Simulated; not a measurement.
Someone proposes this structure and relaxes it. C2H10Si2 (intended: SMILES C[SiH2]C[SiH3]), positions of C1 and Si4 exchanged.

```xyz
14

C      1.7505     0.3375     0.7959
Si    -0.8503     0.3755    -0.8271
C      0.9442    -0.1481    -0.8180
Si    -1.8206    -0.6035     0.4336
H     -1.4468    -0.3747     1.4523
H     -1.7023    -1.6875     0.2301
H     -2.8933    -0.3293     0.3659
H     -0.9522     1.8111    -0.5257
H     -1.4132     0.1209    -2.1611
H      1.4736     0.3543    -1.6533
H      1.0101    -1.2476    -0.9498
H      1.1033    -0.3717     1.9092
H      1.6225     1.7891     0.9931
H      3.1745    -0.0260     0.7549
```
Charge 0, spin multiplicity 1.

Describe the outcome of relaxing it with PBE/def2-TZVP, restricted as run.

After 15 energy evaluations the energy has fallen by 14.07 eV and it rearranges, SMILES CC[SiH2][SiH3]. Against the start: Newly counted as bonds: C1–C3 (1.87 → 1.53 Å), C1–H12 (1.47 → 1.10 Å), C1–H13 (1.47 → 1.10 Å), C1–H14 (1.47 → 1.10 Å). The end point (C1): minimum.

Final geometry:
```xyz
14

C      1.7864     0.3246     0.6321
Si    -0.6646     0.4675    -0.8953
C      1.1676     0.0001    -0.7341
Si    -2.0464    -0.6991     0.6103
H     -1.6766    -0.4122     2.0339
H     -1.9305    -2.1783     0.3966
H     -3.4802    -0.3113     0.4181
H     -0.8348     1.9394    -0.6517
H     -1.1450     0.1839    -2.2885
H      1.7096     0.5285    -1.5362
H      1.2670    -1.0747    -0.9585
H      1.2860    -0.2225     1.4451
H      1.7084     1.3972     0.8649
H      2.8533     0.0568     0.6634
```

Another start of this set ends 0.426 eV lower at this level (the intended structure, SMILES C[SiH2]C[SiH3]; C1). Bonds are judged by distance (1.2 times the sum of covalent radii, 1.32 for bridging hydrogen, 1.5 where pieces are held stiffly; atoms across a flat four-ring of two O, N, S or halogen bridges, and doubly bridged s-block atoms, are not joined).
